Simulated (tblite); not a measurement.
Species: C6H13FSi2.
Atom-mapped SMILES: `[CH3:1][C:2]#[C:3][Si@@H:4]([F:5])[C@@H:6]([CH3:7])[CH2:8][SiH3:9]` (hydrogens: H10, H11, H12 on C1; H13 on Si4; H14 on C6; H15, H16, H17 on C7; H18, H19 on C8; H20, H21, H22 on Si9)

Structure optimised with GFN2-xTB, isolated species.

**Question.** What internal coordinates does the optimisation give?

**Answer.** 
```json
{"bond": "C1–C2", "length (Å)": "1.444"}
{"bond": "C2≡C3", "length (Å)": "1.206"}
{"bond": "C3–Si4", "length (Å)": "1.842"}
{"bond": "Si4–F5", "length (Å)": "1.622"}
{"bond": "Si4–C6", "length (Å)": "1.907"}
{"bond": "C6–C7", "length (Å)": "1.532"}
{"bond": "C6–C8", "length (Å)": "1.533"}
{"bond": "C8–Si9", "length (Å)": "1.899"}
{"bond": "C1–H10, C1–H11, C1–H12", "length (Å)": "1.090"}
{"bond": "Si4–H13", "length (Å)": "1.456"}
{"bond": "C6–H14", "length (Å)": "1.097"}
{"bond": "C7–H15, C7–H16, C7–H17", "length (Å)": "1.089"}
{"bond": "C8–H18", "length (Å)": "1.093"}
{"bond": "C8–H19", "length (Å)": "1.095"}
{"bond": "Si9–H20, Si9–H21, Si9–H22", "length (Å)": "1.465"}
```

Bonds in one row agree within 0.01 Å and their mean is given. A selection of angles:
```json
{"angle": "C2–C1–H10", "degrees": "109.8"}
{"angle": "H10–C1–H11", "degrees": "109.1"}
{"angle": "C1–C2–C3", "degrees": "179.4"}
{"angle": "C2–C3–Si4", "degrees": "177.9"}
{"angle": "C3–Si4–F5", "degrees": "107.3"}
{"angle": "C3–Si4–C6", "degrees": "109.5"}
{"angle": "C3–Si4–H13", "degrees": "113.4"}
{"angle": "F5–Si4–C6", "degrees": "106.8"}
{"angle": "F5–Si4–H13", "degrees": "103.5"}
{"angle": "C6–Si4–H13", "degrees": "115.7"}
{"angle": "Si4–C6–C7", "degrees": "110.1"}
{"angle": "Si4–C6–C8", "degrees": "113.1"}
{"angle": "Si4–C6–H14", "degrees": "108.5"}
{"angle": "C7–C6–C8", "degrees": "109.7"}
{"angle": "C7–C6–H14", "degrees": "107.3"}
{"angle": "C8–C6–H14", "degrees": "107.8"}
{"angle": "C6–C7–H15", "degrees": "111.0"}
{"angle": "C6–C7–H17", "degrees": "110.5"}
{"angle": "H15–C7–H16", "degrees": "108.3"}
{"angle": "C6–C8–Si9", "degrees": "115.8"}
{"angle": "C6–C8–H18", "degrees": "108.9"}
{"angle": "C6–C8–H19", "degrees": "108.2"}
{"angle": "Si9–C8–H18", "degrees": "109.6"}
{"angle": "Si9–C8–H19", "degrees": "108.0"}
{"angle": "H18–C8–H19", "degrees": "106.0"}
{"angle": "C8–Si9–H20", "degrees": "110.8"}
{"angle": "C8–Si9–H21", "degrees": "108.6"}
{"angle": "H20–Si9–H21", "degrees": "109.1"}
```

Torsions: C3–Si4–C6–C7 -65° (synclinal); Si4–C6–C8–Si9 67° (synclinal).

The C–Si distances run from 1.842 Å (C3–Si4, drawn single) to 1.907 Å (Si4–C6, drawn single), a spread of 0.065 Å. Si9 (SiH3 silicon) is tetrahedral (angles from 108.6° to 110.8°). Of the pairs four or more bonds apart, H16···H19 is among the closest relative to their van der Waals radii: 2.40 Å, 100 % of the sum of Bondi's values. The C–C distances run from 1.206 Å (C2≡C3, drawn triple) to 1.533 Å (C6–C8, drawn single), a spread of 0.327 Å. Si4 (fluorine-bound silicon) is distorted tetrahedral (angles from 103.5° to 115.7°).

Point group: C1 (no symmetry element, even within 0.4 Å). GFN2-xTB frequencies show an imaginary mode (32i cm⁻¹), so the point is no minimum at that level. 3 starts were optimised and ended at 0.00, 0.31 and 0.32 kcal/mol (GFN2-xTB); the lowest of these is shown.

Hardware: one thread, Arm Neoverse N1 (aarch64), shared host with 64 logical CPUs at a one-minute load of 60. Cost: 1.3 s wall. That covers the optimisation of the geometry.

The numbers are calculated, not measured.
